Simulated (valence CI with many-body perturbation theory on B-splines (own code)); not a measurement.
**Bk LXXXIV in brief**

Method: relativistic CI+MBPT: four valence electrons over a frozen Dirac-Fock core [Ne], a basis of 11 s, 11 p, 10 d, 8 f, 5 g, 2 h functions for each j, with the one-electron correlation potential Σ1 (screened to all orders), the two-electron term Σ2, the three-electron term Σ3, Breit, model QED; selected single and double excitations, second order for the rest, scaled by the run's own slope (own B-spline code, finite nucleus).

No measured spectrum was set against this ion. As an estimate, large intervals hold to a few tenths of a per cent, small ones and those within an open d or f shell to about a per cent. Among the levels kept, up to 590 cm⁻¹ of a level comes from second order outside the variational space, and about a tenth of that is noise between levels of different J, which matters for small intervals.

Levels are named by their leading jj configuration (3d3/2^4 stands for four electrons in 3d with j = 3/2), which in mixed levels can hold well under half, so a name can repeat and another be missing.

Rates and lifetimes use the calculated energies. Strong lines usually hold to 10 to 20 %, long lifetimes can be off by a factor of two.

Problem. What is the ground level?

Solution. (3s^2 3p1/2^2) J=0, composition 67 % 3s2.3p2 3P + 32 % 3s2.3p2 1S.

Problem. How well does LS coupling describe the low levels?

Solution. Among the lowest 20 levels the leading LS term, summed over configurations, holds 58 % on average. For single configurations the figures are 54 % in LS and 91 % in jj coupling. Terms mix most in the J = 2 level at 2267.3 eV, where the leading one holds 26 %.

Problem. Name the longest-lived excited levels whose lifetime is computed, and their main decay.

Solution. (3s^2 3p1/2 3p3/2) J=2 at 1367.0 eV lives 1.08 ns, mostly by E2 to (3s^2 3p1/2^2) J=0.

Problem. Where does the other parity begin?

Solution. At (3s 3p1/2^2 3p3/2) J=2, 1624.0 eV.

Problem. What is the ionisation energy?

Solution. 13093 eV; NIST lists 13090 ± 190 eV (theoretical).

Time and hardware: the calculation behind this needed 1.7 min on one thread of Arm Neoverse V2. The host was shared with other jobs, which can slow a run.
